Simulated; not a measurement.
Relaxation of [HfO]+ (multiplicity 2). Method: r2SCAN/def2-TZVP with def2 ECPs, unrestricted.

Input:
```yaml
crystal:
  periodic: [false, false, false]
  atoms:
    - { symbol: Hf, position_ang: [-0.0446, -0.0311, -1.0685] }
    - { symbol: O, position_ang: [0.0446, 0.0311, 1.0685] }
basis:
  gaussian: { orbitals: def2-TZVP }
hamiltonian:
  xc: r2scan
total_charge: 1
magnetization:
  spin_polarized: true
  initial_magnetization: 1
relax:
  f_tol: 0.004
  max_steps: 150
  escape_saddle: false
```

Output:

```
[...]
integrals: 0.02 GiB planned
496 factors; their error is unknown
mean field: 0.22 GiB planned
mean field evaluation 1: about -3300.6419 eV, gradient 9.8e1 eV
mean field evaluation 2: about -2865.9680 eV, gradient 1.5e2 eV
mean field evaluation 4: about -3316.2883 eV, gradient 7.6e1 eV
mean field evaluation 8: about -3326.3145 eV, gradient 6.1e1 eV
mean field evaluation 16: about -3343.1207 eV, gradient 1.9e-4 eV
mean field evaluation 32: about -3342.4707 eV, gradient 3.8e-6 eV
mean field evaluation 64: about -3342.4499 eV, gradient 6.9e-1 eV
mean field evaluation 96: about -3342.7673 eV, gradient 7.7e-1 eV
mean field evaluation 128: about -3342.6333 eV, gradient 8.4e-1 eV
mean field -3343.12068961 eV, -122.8574192944 hartree, gradient 2.5e-5 eV, S^2 1.001788; 10 other end points of the search recorded, 0 dependent functions left out
the calculation of the forces begins
reference -3343.12070338 eV, -122.8574198005 hartree; 10, 9 occupied and 61, 62 virtual orbitals, 496 factors
relax step   1: F+E_penalty+E_count = -3343.12068961 eV  Δ(F+E_penalty+E_count) = +0.000e0 eV  max|allowed force component| = 8.099e0 eV/Å  Δτ_max = 0.0000 Å  (587 SCF iters, accepted)
these checks for a lower state are left out or cut short: starts, cluster_reference, orbital_swaps, neighbouring_geometries, increment
integrals: 0.02 GiB planned
496 factors; their error is unknown
mean field: 0.22 GiB planned
mean field evaluation 160: about -3345.8088 eV, gradient 1.0e-3 eV
mean field -3345.80876848 eV, -122.9562043710 hartree, gradient 6.5e-6 eV, S^2 0.755234; 0 other end points of the search recorded, 0 dependent functions left out
the calculation of the forces begins
reference -3345.80878411 eV, -122.9562049453 hartree; 10, 9 occupied and 61, 62 virtual orbitals, 496 factors
relax step   2: F+E_penalty+E_count = -3345.80876848 eV  Δ(F+E_penalty+E_count) = -2.688e0 eV  max|allowed force component| = 2.425e0 eV/Å  Δτ_max = 0.1950 Å  (58 SCF iters, accepted)
these checks for a lower state are left out or cut short: starts, cluster_reference, orbital_swaps, neighbouring_geometries, increment
integrals: 0.02 GiB planned
496 factors; their error is unknown
mean field: 0.22 GiB planned
mean field -3345.79013416 eV, -122.9555195723 hartree, gradient 7.3e-6 eV, S^2 0.753326; 0 other end points of the search recorded, 0 dependent functions left out
the calculation of the forces begins
reference -3345.79015026 eV, -122.9555201641 hartree; 10, 9 occupied and 61, 62 virtual orbitals, 496 factors
relax step   3: F+E_penalty+E_count = -3345.79013416 eV  Δ(F+E_penalty+E_count) = +1.863e-2 eV  max|allowed force component| = 3.259e0 eV/Å  Δτ_max = 0.0491 Å  (58 SCF iters, rejected (line search))
these checks for a lower state are left out or cut short: starts, cluster_reference, orbital_swaps, neighbouring_geometries, increment
integrals: 0.02 GiB planned
496 factors; their error is unknown
mean field: 0.22 GiB planned
mean field evaluation 192: about -3345.8691 eV, gradient 2.4e-5 eV
mean field -3345.86912670 eV, -122.9584224946 hartree, gradient 4.7e-6 eV, S^2 0.754136; 0 other end points of the search recorded, 0 dependent functions left out
the calculation of the forces begins
reference -3345.86914255 eV, -122.9584230773 hartree; 10, 9 occupied and 61, 62 virtual orbitals, 496 factors
relax step   4: F+E_penalty+E_count = -3345.86912670 eV  Δ(F+E_penalty+E_count) = -6.036e-2 eV  max|allowed force component| = 4.792e-2 eV/Å  Δτ_max = 0.0243 Å  (62 SCF iters, accepted)
these checks for a lower state are left out or cut short: starts, cluster_reference, orbital_swaps, neighbouring_geometries, increment
integrals: 0.02 GiB planned
496 factors; their error is unknown
mean field: 0.22 GiB planned
mean field -3345.86914677 eV, -122.9584232322 hartree, gradient 1.4e-5 eV, S^2 0.754153; 0 other end points of the search recorded, 0 dependent functions left out
the calculation of the forces begins
reference -3345.86916262 eV, -122.9584238147 hartree; 10, 9 occupied and 61, 62 virtual orbitals, 496 factors
relax step   5: F+E_penalty+E_count = -3345.86914677 eV  Δ(F+E_penalty+E_count) = -2.007e-5 eV  max|allowed force component| = 2.112e-3 eV/Å  Δτ_max = 0.0004 Å  (55 SCF iters, accepted)
integrals: 0.02 GiB planned
496 factors; their error is unknown
mean field: 0.22 GiB planned
mean field evaluation 224: about -3345.8667 eV, gradient 3.7e-2 eV
mean field evaluation 256: about -3345.8250 eV, gradient 1.1e0 eV
mean field -3345.86914677 eV, -122.9584232322 hartree, gradient 1.1e-5 eV, S^2 0.754153; 7 other end points of the search recorded, 0 dependent functions left out
the calculation of the forces begins
reference -3345.86916262 eV, -122.9584238147 hartree; 10, 9 occupied and 61, 62 virtual orbitals, 496 factors
Total energy: -3345.86916262 eV, -122.9584238147 hartree
Atom 0 at    -0.035475    -0.024737    -0.849895 Å, force     0.000088     0.000061     0.002111 eV/Å
Atom 1 at     0.035475     0.024737     0.849895 Å, force    -0.000088    -0.000061    -0.002111 eV/Å
Dipole moment:    -0.040029    -0.027913    -0.958994 e Å
```

Vibrations at the relaxed geometry, end of the output:

```
the calculation of the forces begins
reference -3345.86897967 eV, -122.9584170916 hartree; 10, 9 occupied and 61, 62 virtual orbitals, 496 factors
these checks for a lower state are left out or cut short: stability, starts, cluster_reference, orbital_swaps, neighbouring_geometries, increment
integrals: 0.02 GiB planned
496 factors; their error is unknown
mean field: 0.22 GiB planned
mean field evaluation 160: about -3345.8690 eV, gradient 2.9e-5 eV
mean field -3345.86897296 eV, -122.9584168448 hartree, gradient 2.4e-6 eV, S^2 0.754105; 0 other end points of the search recorded, 0 dependent functions left out
the calculation of the forces begins
reference -3345.86898882 eV, -122.9584174277 hartree; 10, 9 occupied and 61, 62 virtual orbitals, 496 factors
Total energy: -3345.86916262 eV, -122.9584238147 hartree
Atom 0 at    -0.035475    -0.024737    -0.849895 Å, force     0.000088     0.000062     0.002114 eV/Å
Atom 1 at     0.035475     0.024737     0.849895 Å, force    -0.000088    -0.000062    -0.002114 eV/Å
Dipole moment:    -0.040029    -0.027913    -0.958994 e Å
Vibrations: 1028.17 cm⁻¹, zero-point energy 0.063739 eV
```

Outcome: the intended bonds are there; minimum. Spin–orbit coupling is left out, which matters for heavy atoms. No other multiplicity that converged ends lower. <S²> = 0.75. Bonds are judged by distance (1.2 times the sum of covalent radii, 1.32 for bridging hydrogen, 1.5 where pieces are held stiffly; atoms across a flat four-ring of two O, N, S or halogen bridges, and doubly bridged s-block atoms, are not joined).
